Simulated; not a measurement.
Lr6+, configuration [Rn] 5f10 6d1 (not the ground configuration). All-electron calculation, scalar-relativistic Kohn-Sham, PBE, spin-polarised, spherical densities, finite nucleus; open shells are filled with parallel spins first (spin-orbit coupling, left out, can overturn this in heavy ions); Fermi nuclear charge, rms radius 5.95 fm (estimated from 0.836 A^(1/3) + 0.57 fm). Program: a radial shooting solver on a logarithmic mesh with Libxc functionals.

Unscreened Slater integrals over Kohn-Sham orbitals (eV). They are taken over the spin-up orbitals.

F0(6d,6d): 13.994
F2(6d,6d): 7.6835
F4(6d,6d): 5.2563
F0(6d,5f): 16.961
F2(6d,5f): 5.7586
F4(6d,5f): 3.0451
G1(6d,5f): 2.3389
G3(6d,5f): 2.0501
G5(6d,5f): 1.6408
F0(6d,6p): 15.555
F2(6d,6p): 7.9804
G1(6d,6p): 9.0796
G3(6d,6p): 5.7985
F0(6d,6s): 16.332
G2(6d,6s): 4.7171
F0(5f,5f): 27.756
F2(5f,5f): 14.127
F4(5f,5f): 9.3733
F6(5f,5f): 6.9421
F0(5f,6p): 20.904
F2(5f,6p): 8.9027
G2(5f,6p): 4.8305
G4(5f,6p): 3.7703
F0(5f,6s): 23.946
G3(5f,6s): 6.7698
F0(6p,6p): 18.145
F2(6p,6p): 10.020
F0(6p,6s): 19.664
G1(6p,6s): 12.114
F0(6s,6s): 21.899

Derived for the open shells (J is the average intra-shell exchange parameter used in DFT+U). 5f: F4/F2 = 0.663, F6/F2 = 0.491, J = (286 F2 + 195 F4 + 250 F6)/6435 = 1.182 eV. 6d: Racah B = F2/49 - 5 F4/441 = 0.09721 eV, C = 35 F4/441 = 0.4172 eV, C/B = 4.29, F4/F2 = 0.684, J = (F2 + F4)/14 = 0.9243 eV.

Cost: the run behind this needed 0.45 s of wall time on one thread (processor not recorded).
